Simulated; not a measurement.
C$_{4}$H$_{10}$S, charge +1, doublet, geometry from GFN2-xTB (a state made from the parent by changing its charge; the spin is typed, not shown lowest); HF/6-31G.

This input is right and runs as meant.

Input for the program:
Input:
```yaml
crystal:
  periodic: [false, false, false]
  atoms:
    - {symbol: C, position_ang: [-0.26413811, 1.26657254, -1.08431863]}
    - {symbol: C, position_ang: [-0.28699211, 0.01975819, -0.22246131]}
    - {symbol: C, position_ang: [0.12360947, -1.22641897, -1.04949392]}
    - {symbol: C, position_ang: [-1.62001582, -0.21852593, 0.45970422]}
    - {symbol: S, position_ang: [1.02919655, 0.05366663, 1.05523255]}
    - {symbol: H, position_ang: [-1.04337596, 1.19147003, -1.84056877]}
    - {symbol: H, position_ang: [-0.46283692, 2.15631116, -0.48966468]}
    - {symbol: H, position_ang: [0.68505346, 1.39779586, -1.60007316]}
    - {symbol: H, position_ang: [0.13785010, -2.13038836, -0.44496995]}
    - {symbol: H, position_ang: [-0.63535108, -1.34814689, -1.82412239]}
    - {symbol: H, position_ang: [1.08947149, -1.09934658, -1.53254069]}
    - {symbol: H, position_ang: [-1.59432449, -1.08881093, 1.11221862]}
    - {symbol: H, position_ang: [-1.90838662, 0.64419106, 1.05803991]}
    - {symbol: H, position_ang: [-2.39223310, -0.38206494, -0.28865025]}
    - {symbol: H, position_ang: [1.94220774, 0.75200845, 0.34602844]}
basis:
  gaussian:
    orbitals: 6-31G
hamiltonian:
  xc: hf
total_charge: 1
magnetization: {spin_polarized: true, initial_magnetization: 1}
```

It converges to -554.40540 Eh.

Edit:
```diff
 crystal:
-  periodic: [false, false, false]
   atoms:
```

Task: Predict the outcome of the edited job.

Result: periodic was left out. The program stops before any SCF cycle: `Error: YAML parse error: error: line 2 column 3: crystal: missing field 'lattice' (a structure is typed as 'lattice' and 'atoms', a molecule's as 'atoms' in Å alone, or read from a run's directory, 'checkpoint')`.

Edit:
```diff
 magnetization: {spin_polarized: true, initial_magnetization: 1}
+accuracy: tight
```

Task: What does the program do after this edit?

Result: accuracy has a value that isn't offered. The program stops before any SCF cycle: `Error: YAML parse error: error: line 26 column 1: unknown variant 'tight', expected one of low, medium, high`.

Edit:
```diff
   xc: hf
-total_charge: 1
+total_charge: 1.5
 magnetization: {spin_polarized: true, initial_magnetization: 1}
```

Task: What happens when this is run?

Result: The charge isn't a whole number. The program stops before any SCF cycle: `Error: invalid value for 'total_charge': a molecule in open space takes a whole number`.

Edit:
Input:
```diff
   gaussian:
-    orbitals: 6-31G
+    orbital: 6-31G
 hamiltonian:
```

Task: What does the program do after this edit?

Result: A key is misspelt. The program stops before any SCF cycle: `Error: YAML parse error: error: line 21 column 5: unknown field 'orbital', expected one of orbitals, fitting, final_grid, nuclear_model, ghost_atoms, point_charges, symmetry_tolerance_ang, pivot_positions_ang, initial_orbitals, maximum_overlap, occupation`.

Edit:
```diff
 crystal:
-  periodic: [false, false, false]
+  periodic: [true, true, true]
   atoms:
```

Task: What happens when this is run?

Result: periodic was left true beside a Gaussian basis. The program stops before any SCF cycle: `Error: YAML parse error: error: line 2 column 3: crystal: missing field 'lattice' (a structure is typed as 'lattice' and 'atoms', a molecule's as 'atoms' in Å alone, or read from a run's directory, 'checkpoint')`.
